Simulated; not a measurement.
Neutral darmstadtium, 110 electrons, occupied as [Rn] 5f14 6d9 7s1 (a chosen configuration; the ground configuration is not known).

All-electron calculation, scalar-relativistic Kohn-Sham, SCAN, spin-polarised, spherical densities, finite nucleus; open shells are filled with parallel spins first (spin-orbit coupling, left out, can overturn this in heavy ions); meta-GGA in the generalised Kohn-Sham scheme; Fermi nuclear charge, rms radius 6.05 fm (estimated from 0.836 A^(1/3) + 0.57 fm). Program: a radial shooting solver on a logarithmic mesh with Libxc functionals.

Energy parts (eV):
part                       energy
total                 -1215832.33
kinetic                1584260.13
electron-nucleus      -3218202.28
Hartree                 436077.41
exchange-correlation    -17967.60

Orbitals (lengths in bohr, moments of r in powers of bohr):
orbital,occ.,eigenvalue (eV),<r^4>
1s up,1,-183094.1,6.992e-08
1s down,1,-183094.1,6.992e-08
2s up,1,-36979.64,8.608e-06
2s down,1,-36979.61,8.608e-06
2p up,3,-28142.27,0.00001010
2p down,3,-28142.24,0.00001010
3s up,1,-9873.061,0.0003054
3s down,1,-9873.048,0.0003054
3p up,3,-7503.478,0.0004420
3p down,3,-7503.463,0.0004420
3d up,5,-6003.220,0.0003559
3d down,5,-6003.193,0.0003559
4s up,1,-2793.968,0.005725
4s down,1,-2793.929,0.005725
4p up,3,-2025.541,0.009102
4p down,3,-2025.510,0.009102
4d up,5,-1451.822,0.01112
4d down,5,-1451.780,0.01112
4f up,7,-912.2523,0.01029
4f down,7,-912.2059,0.01029
5s up,1,-706.0411,0.08488
5s down,1,-705.9820,0.08490
5p up,3,-453.1840,0.1516
5p down,3,-453.1513,0.1515
5d up,5,-245.8634,0.2645
5d down,5,-245.8080,0.2642
5f up,7,-56.0658,0.7528
5f down,7,-55.9056,0.7475
6s up,1,-117.2882,1.610
6s down,1,-116.9599,1.609
6p up,3,-52.8205,4.306
6p down,3,-52.3745,4.339
6d up,5,-6.1881,38.76
6d down,4,-5.4790,37.83
7s up,1,-8.5203,101.3

The highest occupied level is 6d down at -5.479 eV. The spin density at the nucleus is 1194 e/bohr^3 (1s 3, 2s 1, 3s 3, 4s 5, 5s 7, 6s -29, 7s 1202). Spin moment in Bohr magnetons: 2.

Empty levels of this run are not shown, since the potential may be unsettled where no density lies.

Run time: the run behind this took 0.35 s of wall time on one thread (processor not recorded).
